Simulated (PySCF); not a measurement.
**SMILES [H]/N=C1/CCCC[C@H]1C=O, C$_{7}$H$_{11}$NO**

Geometry:
| atom | x (Å) | y (Å) | z (Å) |
| --- | --- | --- | --- |
| N1 | 0.013 | -0.990 | 2.361 |
| C2 | -0.006 | -0.648 | 1.155 |
| C3 | 1.125 | -1.036 | 0.259 |
| C4 | 1.703 | 0.197 | -0.441 |
| C5 | 0.614 | 0.909 | -1.232 |
| C6 | -0.522 | 1.338 | -0.309 |
| C7 | -1.109 | 0.157 | 0.472 |
| C8 | -1.896 | -0.794 | -0.392 |
| O9 | -1.970 | -0.770 | -1.588 |
| H10 | -0.782 | -0.707 | 2.929 |
| H11 | 1.885 | -1.546 | 0.851 |
| H12 | 0.744 | -1.728 | -0.498 |
| H13 | 2.120 | 0.874 | 0.308 |
| H14 | 2.512 | -0.111 | -1.105 |
| H15 | 1.027 | 1.790 | -1.727 |
| H16 | 0.222 | 0.244 | -2.003 |
| H17 | -1.317 | 1.803 | -0.895 |
| H18 | -0.149 | 2.076 | 0.407 |
| H19 | -1.797 | 0.523 | 1.246 |
| H20 | -2.421 | -1.571 | 0.199 |

Theory: GIAO PBE0/pcSseg-1 magnetisability, rotational g tensor and spin-rotation constants, non-relativistic, gas phase in PySCF. Geometry: GFN2-xTB.

Task: How diamagnetic is it, and how anisotropic?

Result: Isotropic -1171 × 10⁻³⁰ J/T², or -70.5 × 10⁻⁶ cm³/mol; principal values -1318, -1277, -920 × 10⁻³⁰ J/T², anisotropy 379 × 10⁻³⁰ J/T² (root of half the summed squared differences of the principal values). The susceptibility is in cgs units.

Task: Split it along the inertial axes a, b, c into diamagnetic and paramagnetic parts about the centre of mass, with the quadrupole moment.

Result: 
```tsv
axis	χ (10⁻⁶ cm³/mol)	diamagnetic (10⁻⁶ cm³/mol)	paramagnetic (10⁻⁶ cm³/mol)	summed x² of all electrons (Å²)	quadrupole Θ (D Å)
a	-67.0	-734.7	667.8	136.2	-14.38
b	-69.1	-805.6	736.5	119.4	+8.50
c	-75.5	-1084.4	1008.8	53.7	+5.89
```
Anisotropies 2χaa − χbb − χcc = +10.7 and 2χbb − χaa − χcc = +4.3 × 10⁻⁶ cm³/mol. Θ is traceless in Buckingham's convention.

Task: And the rotational g tensor?

Result: 
| axis | rotational constant (GHz) | g | nuclear part | electronic part |
| --- | --- | --- | --- | --- |
| a | 2.0121 | -0.0242 | 0.6070 | -0.6312 |
| b | 1.7231 | -0.0299 | 0.5663 | -0.5962 |
| c | 1.2339 | -0.0168 | 0.5680 | -0.5848 |

Asymmetric top; isotopes 12C, 1H, 14N, 16O; no vibrational averaging.

The PySCF run behind this (20 atoms in its input) needed 35 s (wall time) on one thread of Intel Xeon 6975P-C, with a peak memory of 1 GiB. The host was shared, so the time is rough.
